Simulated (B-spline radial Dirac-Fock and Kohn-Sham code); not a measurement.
# The L3-M45M45 Auger spectrum of Cf³⁷⁺

System: Cf³⁷⁺ in the configuration 1s2 2s2 2p6 3s2 3p6 3d10 4s2 4p6 4d10 4f14 5s1.

These are calculated numbers from a radial atomic solver; the model is ΔSCF Dirac-Fock with Breit, self-energy and vacuum polarisation, finite nucleus, configuration average. The two-hole levels come from diagonalising the Coulomb interaction among the jj configurations; intensities are independent-particle Coulomb rates. Kinetic energies are from the vacuum level. No correlation. Open outer shells are spectators and are not coupled to the holes.

| kinetic energy (eV) | J | leading jj holes (weight) | leading LS term (weight) | intensity (%) |
| --- | --- | --- | --- | --- |
| 9556.6 | 0 | M4M4 (1.00) | ³P0 (0.56) | 0.5 |
| 9589.5 | 2 | M4M4 (1.00) | ³F2 (0.64) | 2.7 |
| 9816.8 | 4 | M4M5 (1.00) | ¹G4 (0.83) | 47.2 |
| 9817.9 | 1 | M4M5 (1.00) | ³P1 (1.00) | 0.5 |
| 9824.2 | 2 | M4M5 (1.00) | ³P2 (0.51) | 6.1 |
| 9837.7 | 3 | M4M5 (1.00) | ³F3 (1.00) | 8.0 |
| 10034.1 | 0 | M5M5 (1.00) | ¹S0 (0.56) | 1.5 |
| 10062.4 | 2 | M5M5 (1.00) | ¹D2 (0.49) | 7.7 |
| 10074.2 | 4 | M5M5 (1.00) | ³F4 (0.83) | 25.8 |

The strongest line, by its leading LS label ¹G4, lies at 9816.8 eV. The mean weight of the leading component is 1.00 in jj and 0.71 in LS coupling, so jj labels describe these levels better.
